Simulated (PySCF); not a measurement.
Predicted microwave data (PBE0/def2-SVPD in PySCF (dipole) on a GFN2-xTB geometry, gas phase) for one isomer of C3H10O2Si:

* Rotational constants: A = 5086, B = 1558, C = 1311 MHz
* Dipole components: |μa| = 1.48 D, |μb| = 0.62 D, |μc| = 0.17 D
* Inertial defect: -38.25 u·Å²
* κ: -0.87

Task: Which structure is it? (One computed conformer of each.)
A. `[CH3:1][CH2:2][CH2:3][SiH:4]([OH:5])[OH:6]` with C1–C2–C3–Si4 180°, C2–C3–Si4–O5 57°, C3–Si4–O5–H 151°, C3–Si4–O6–H 56°
B. `[CH3:1][CH2:2][O:3][Si@@H:4]([CH3:5])[OH:6]` with C1–C2–O3–Si4 -176°, C2–O3–Si4–C5 59°, O3–Si4–O6–H 26°

Result: B. It is CCO[Si@@H](C)O, an asymmetric top, point group C1. The candidates at the same level (rigid rotor, commonest isotopes):

```
        SMILES  A (MHz)  B (MHz)  C (MHz)  μa (D)  μb (D)  μc (D)  Δ (u·Å²)  point group                        rotor
CCO[Si@@H](C)O     5086     1558     1311    1.48    0.62    0.17    -38.25           C1               asymmetric top
  CCC[SiH](O)O     6044     1356     1192    0.16    1.30    0.25    -32.15           C1  near-prolate asymmetric top
```

`CCC[SiH](O)O` has A 19 % too high. No structure here is proved a minimum.

Run times: of two timed runs behind this (TDDFT PBE0/def2-SVPD; inputs of 16 atoms), the shorter took 38 s of wall time and the longer 76 s, on one thread of Arm Neoverse V1 (where recorded). Some hosts were shared, so the times are rough.
